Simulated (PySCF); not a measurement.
NMR parameters of Cu(CO)Ph

Cu(CO)Ph, C7H5CuO, point group C2v.

Cartesian coordinates in Å; atom numbers follow the order of the lines, from 1:
```xyz
14

Cu   -0.0138   -0.0385    2.4714
C    -0.0199   -0.0710    4.3140
O    -0.0272   -0.0856    5.4435
C    -0.0058   -0.0077    0.5623
C    -1.1923   -0.1133   -0.1904
C    -1.1912   -0.0963   -1.5856
C     0.0106    0.0285   -2.2815
C     1.2042    0.1357   -1.5694
C     1.1887    0.1172   -0.1739
H    -2.1571   -0.2119    0.3187
H    -2.1337   -0.1802   -2.1346
H     0.0165    0.0421   -3.3747
H     2.1535    0.2338   -2.1046
H     2.1481    0.2037    0.3480
```

GIAO calculations in PySCF on the PBE0-D3(BJ)/def2-SVP structure: isolated species, non-relativistic, equivalent atoms averaged; basis pcSseg-1 (pcSseg-2 on Cu).

**Question.** Give the isotropic shieldings (ppm) with B3LYP, PBE, PBE0.

**Answer.** 
| atoms | environment | B3LYP | PBE | PBE0 |
| --- | --- | --- | --- | --- |
| Cu1 | Cu bonded to 2 C | 728 | 490 | 775 |
| O3 | oxygen bonded to C | -40.5 | -25.5 | -40.5 |
| C2 | carbon bonded to Cu, O | 6.4 | 16.5 | 9.5 |
| C4 | carbon bonded to 2 C, Cu | 18.0 | 23.3 | 25.9 |
| C5/C9 | carbon bonded to 2 C, H | 33.5 | 37.5 | 39.3 |
| C7 | carbon bonded to 2 C, H | 45.9 | 48.7 | 51.6 |
| C6/C8 | carbon bonded to 2 C, H | 46.5 | 50.0 | 52.2 |
| H10/H14 | hydrogen on a carbon bonded to 2 C | 23.91 | 23.64 | 23.66 |
| H12 | hydrogen on a carbon bonded to 2 C | 24.26 | 24.02 | 24.02 |
| H11/H13 | hydrogen on a carbon bonded to 2 C | 24.34 | 24.11 | 24.08 |
| HOMO–LUMO gap (eV) | – | 3.79 | 2.48 | 4.24 |

**Question.** And the chemical shifts, against references computed in the same way?

**Answer.** 
```json
{"atoms": "O3", "nucleus, reference": "17O, H2O", "B3LYP": "374.5", "PBE": "360.1", "PBE0": "375.1"}
{"atoms": "C2", "nucleus, reference": "13C, TMS", "B3LYP": "172.8", "PBE": "163.5", "PBE0": "174.9"}
{"atoms": "C4", "nucleus, reference": "13C, TMS", "B3LYP": "161.2", "PBE": "156.7", "PBE0": "158.5"}
{"atoms": "C5/C9", "nucleus, reference": "13C, TMS", "B3LYP": "145.7", "PBE": "142.5", "PBE0": "145.2"}
{"atoms": "C7", "nucleus, reference": "13C, TMS", "B3LYP": "133.4", "PBE": "131.3", "PBE0": "132.8"}
{"atoms": "C6/C8", "nucleus, reference": "13C, TMS", "B3LYP": "132.7", "PBE": "130.0", "PBE0": "132.2"}
{"atoms": "H10/H14", "nucleus, reference": "1H, TMS", "B3LYP": "7.47", "PBE": "7.56", "PBE0": "7.61"}
{"atoms": "H12", "nucleus, reference": "1H, TMS", "B3LYP": "7.12", "PBE": "7.17", "PBE0": "7.25"}
{"atoms": "H11/H13", "nucleus, reference": "1H, TMS", "B3LYP": "7.04", "PBE": "7.08", "PBE0": "7.18"}
```

**Question.** Which part of the shielding of Cu1 depends on the functional?

**Answer.** Diamagnetic: B3LYP 2405, PBE 2405, PBE0 2406 ppm; paramagnetic: B3LYP -1677, PBE -1915, PBE0 -1631 ppm. The diamagnetic part, set mainly by inner electrons, hardly moves; the paramagnetic part goes with low-lying magnetically allowed excitations and carries the spread.

**Question.** What couplings does PBE/pcJ-1 (pcSseg-1 on Cu) (without the spin–dipole term) give?

**Answer.** 1J(C7,H12) = 151.3, 1J(C5,H10) = 150.3, 1J(C6,H11) = 150.2, 2J(C4,H10) = 6.8, 2J(C6,H10) = 3.1, 2J(C5,H11) = 2.1, 2J(C7,H11) = 2.0, 3J(C5,H14) = 10.5, 3J(H11,H12) = 7.6, 3J(H10,H11) = 7.5, 3J(C7,H10) = 7.4, 3J(C6,H13) = 6.9, 3J(C5,H12) = 6.8, 3J(C4,H11) = 6.1 Hz (averaged over equivalent pairs; isotopes 13C, 1H).

Unscaled 17O shifts of doubly bonded oxygen tend to come out too high, by tens of ppm or more. Experimental scales use liquid or dissolved standards, which lie at an offset from isolated H2O (liquid H2O: subtract about 36 ppm).

Wall times with 14 atoms in the input: B3LYP/pcSseg-1 Cu:pcSseg-2 NMR shielding, 49 s; PBE0/pcSseg-1 Cu:pcSseg-2 NMR shielding, 61 s; PBE/pcJ-1 Cu:pcSseg-1 indirect spin-spin coupling, 79 s; PBE/pcSseg-1 Cu:pcSseg-2 NMR shielding, 3.2 min. They ran on one thread of Arm Neoverse V1. The times give a sense of scale, and aren't a controlled comparison. The hosts were shared with other jobs, which can slow a run.
